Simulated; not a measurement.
C2H4AlBS. Total charge 0; spin multiplicity 1. The bonds changed during the relaxation, so this is another structure than the one it started from.

| atom | x (Å) | y (Å) | z (Å) |
| --- | --- | --- | --- |
| C1 | -1.111 | -0.165 | 1.292 |
| Al2 | -0.221 | 0.010 | -0.411 |
| B3 | 1.969 | 0.206 | -0.991 |
| C4 | 0.982 | 0.197 | -1.904 |
| S5 | -0.644 | 0.122 | -2.561 |
| H6 | -0.398 | -0.187 | 2.117 |
| H7 | -1.700 | -1.084 | 1.311 |
| H8 | -1.794 | 0.674 | 1.441 |
| H9 | 2.916 | 0.226 | -0.293 |

(1) List the harmonic frequencies (cm⁻¹, unscaled) at PBE0-D4/def2-TZVP. (An estimate is asked.)

(2) Is this a minimum?

(3) Give the ideal-gas thermochemistry at 298.15 K and 1 bar (rigid rotor, harmonic oscillator; point group Cs, symmetry number 1).

## Answers

(1) Computed: 37, 123, 153, 286, 307, 376, 566, 582, 627, 678, 685, 713, 822, 1217, 1436, 1439, 1657, 2821, 3056, 3141, 3157.

(2) Yes, all 21 modes are real.

(3) Zero-point energy 142.8 kJ/mol; H(298) − E = 164.1 kJ/mol; entropy 352.5 J/(mol·K), of which translation 166.0, rotation 112.6, vibration 73.8; G(298) − E = 59.0 kJ/mol. Modes under 100 cm⁻¹ are hindered rotations or soft bends, so the harmonic entropy is rough.

Wall times of runs on this molecule (9 atoms): PBE0-D4/def2-TZVP relaxation, 93 s; PBE0-D4/def2-TZVP vibrational analysis, 5.8 min. They ran on 2 threads of AMD EPYC 7R43. The hosts were shared, and the program was a development build.
